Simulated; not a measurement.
The structure below was handed to an optimiser as a first guess. NbF5, multiplicity 3.

```xyz
6

Nb    -0.0006    -0.0053     0.0261
F      1.4743    -0.8884    -0.5720
F     -0.3132     0.2098     1.7855
F     -1.1614     0.6746    -1.1926
F     -0.9244    -1.5102    -0.0204
F      0.9252     1.5195    -0.0266
```
Charge 0, spin multiplicity 3.

Does this structure survive relaxation with PBE0/def2-TZVP with def2 ECPs, unrestricted, and what comes out?

After 18 energy evaluations the energy has fallen by 63.6 kcal/mol and the intended bonds are there, in a shape that is five-coordinate with largest angles of 173° and 134°. The end point (Cs): minimum.

Final distances Nb1–F2 1.848 Å, Nb1–F3 1.848 Å, Nb1–F4 1.967 Å, Nb1–F5 1.868 Å, Nb1–F6 2.185 Å; angles at Nb1 56, 88, 88, 95, 95, 108, 108, 117, 134, 173°.

At this level the state lies 113.3 kcal/mol above the end found at multiplicity 1. At the end point <S²> = 2.01. Spin–orbit coupling is left out, which matters for heavy atoms. Bonds are judged by distance (1.2 times the sum of covalent radii, 1.32 for bridging hydrogen, 1.5 where pieces are held stiffly; atoms across a flat four-ring of two O, N, S or halogen bridges, and doubly bridged s-block atoms, are not joined).
